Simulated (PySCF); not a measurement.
CH10FGeNSi2

CH10FGeNSi2 is a small molecule, neutral, singlet. The structure, one conformer, was relaxed in the gas phase by PBE0-D3(BJ)/def2-SVP. No frequency run checks that it is a minimum.

SMILES: C[Si](F)([GeH3])N[SiH3]

```tsv
atom	x (Å)	y (Å)	z (Å)
Si1	0.538	0.227	-0.567
N2	-0.541	1.134	0.435
Si3	-0.890	0.993	2.139
C4	0.014	0.405	-2.346
Ge5	0.720	-2.029	0.162
F6	2.061	0.830	-0.469
H7	-0.940	1.954	-0.020
H8	-2.351	1.199	2.377
H9	-0.500	-0.384	2.560
H10	-0.147	1.981	2.982
H11	-0.005	1.469	-2.637
H12	0.720	-0.109	-3.015
H13	-0.990	-0.017	-2.507
H14	-0.668	-2.678	0.323
H15	1.471	-2.150	1.500
H16	1.501	-2.837	-0.893
```

Shieldings: GIAO PBE0/pcSseg-1. Shifts are against computed references at the same level: C TMS (σ 184.4 ppm), H TMS (σ 31.27 ppm), Si TMS (σ 352.0 ppm). Core levels by delta-SCF with SCAN, pcX-2 on the ionised atom and pcseg-1 elsewhere, spin-free X2C (2p3/2 is the spin-free 2p value less a third of a first-order spin-orbit splitting); from the vacuum level, for chosen atoms.

(1) Give the NMR and core-level values of the distinct atoms.

(2) Which of Si1, Si3 holds its core electrons tightest, and by how much against the loosest?

(3) By CAM-B3LYP/def2-SVPD (TDDFT singlets, Tamm-Dancoff triplets, ionisation by delta-SCF), where does absorption start, and what does vertical ionisation take?

Results:

(1) 
```json
{"atoms": "Si1", "bonded to": "1 C + 1 F + 1 Ge + 1 N", "σ (ppm)": "329.1", "δ (ppm)": "22.9", "core level (eV)": "2p3/2 107.43"}
{"atoms": "N2", "bonded to": "2 Si + 1 H", "σ (ppm)": "224.5", "δ (ppm)": "-", "core level (eV)": "1s 404.38"}
{"atoms": "Si3", "bonded to": "1 N + 3 H", "σ (ppm)": "404.5", "δ (ppm)": "-52.6", "core level (eV)": "2p3/2 107.18"}
{"atoms": "C4", "bonded to": "1 Si + 3 H", "σ (ppm)": "181.2", "δ (ppm)": "3.2", "core level (eV)": "1s 290.40"}
{"atoms": "Ge5", "bonded to": "1 Si + 3 H", "σ (ppm)": "1691.8", "δ (ppm)": "-", "core level (eV)": "-"}
{"atoms": "F6", "bonded to": "1 Si", "σ (ppm)": "306.5", "δ (ppm)": "-", "core level (eV)": "1s 691.53"}
{"atoms": "H7", "bonded to": "1 N", "σ (ppm)": "30.55", "δ (ppm)": "0.72", "core level (eV)": "-"}
{"atoms": "H8 H9 H10", "bonded to": "1 Si", "σ (ppm)": "26.59", "δ (ppm)": "4.68", "core level (eV)": "-"}
{"atoms": "H11 H12 H13", "bonded to": "1 C", "σ (ppm)": "30.89", "δ (ppm)": "0.38", "core level (eV)": "-"}
{"atoms": "H14 H15 H16", "bonded to": "1 Ge", "σ (ppm)": "27.80", "δ (ppm)": "3.47", "core level (eV)": "-"}
```

Values are those of this one static structure, with the three H of a rotating XH3 group averaged; atoms that internal rotation interchanges would show their mean in an NMR spectrum.

(2) Si1 (bonded to 1 C + 1 F + 1 Ge + 1 N), by 0.25 eV over Si3 (bonded to 1 N + 3 H).

(3) The lowest singlet lies at 6.67 eV (f 0.011), the strongest of the first 6 at 7.37 eV (f 0.140), the lowest triplet at 6.29 eV; vertical ionisation takes 9.87 eV.

Shieldings and excitations lack spin-orbit coupling, which matters at and next to atoms heavier than Zn.

Timing: 3 timed runs behind this (inputs of 16 atoms) needed 42 s to 4.9 min of wall time each, on one thread of Arm Neoverse V1. Of these: PBE0/pcSseg-1 NMR shielding, 42 s; TDDFT CAM-B3LYP/def2-SVPD, 4.9 min. Each time covers all that its run computed. The hosts were shared with other jobs.
